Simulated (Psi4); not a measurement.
Br₃In (SMILES [Br][In]([Br])[Br]), singlet, at a GFN2-xTB geometry (such geometries of metal compounds can be far from the true shape) (all electrons, no relativity).

Psi4 was given this input:
```
memory 2 GB

molecule mol {
0 1
In   -0.000000   -0.000000   -0.000000
Br   -1.988817   -1.488447   -0.194303
Br    0.006465    2.223711   -1.124139
Br    1.982352   -0.735264    1.318441
}

set {
  basis 3-21g
  reference rks
  scf_type pk
}

energy('pbe')
print_variables()
```

**Question.** What does this run give for the total energy, nuclear repulsion energy, dipole moment, number of basis functions?

**Answer.** 
```
Quantity                            Value
-------------------------  --------------
total energy               -13401.3605 Eh
nuclear repulsion energy     1543.2793 Eh
dipole moment                      0.00 D
number of basis functions             102
```
